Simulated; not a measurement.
Species: Zn phthalocyanine, charge 0, multiplicity 1, gas phase. Level: PBE-D3(BJ)/def2-SVP. The geometry has D4h symmetry (within 0.05 Å) and had no frequency check at the DFT level, so a distortion to lower symmetry isn't ruled out. 1 Ha = 27.2114 eV.

```json
[
 {"state (all at the geometry of the parent)": "parent, N electrons", "total energy (Ha)": "-3443.05136"},
 {"state (all at the geometry of the parent)": "N − 1 electrons", "total energy (Ha)": "-3442.81837"},
 {"state (all at the geometry of the parent)": "N + 1 electrons", "total energy (Ha)": "-3443.12375"}
]
```

The Kohn–Sham HOMO–LUMO gap of the parent is 1.45 eV, and the atom farthest from the centroid lies 7.7 Å from it.

### Question
Work out the vertical ionisation energy, the vertical electron affinity and the fundamental gap. Read what the fundamental gap exceeds the Kohn–Sham gap by as a charging energy e²/C, and give C and the radius of a conducting sphere of that capacitance.

### Answer
IE = E(N − 1) − E(N) = 0.23299 Ha = 6.34 eV. EA = E(N) − E(N + 1) = 0.07239 Ha = 1.97 eV. Both are measured against an electron at rest far away. Fundamental gap IE − EA = 4.37 eV. The basis has no diffuse functions, which puts the anion too high, so the affinity is too small and the gap too large. Charging energy U = 4.37 − 1.45 = 2.92 eV. C = e²/U = 0.1602 aF·eV / 2.92 eV = 0.055 aF. A sphere has C = 4πε₀R, so R = 14.40 eV·Å / U = 4.9 Å, against 7.7 Å to the farthest nucleus. The reading is a model: it holds as far as a semilocal functional adds the electron as a classical charge, and a dielectric around the species lowers U.
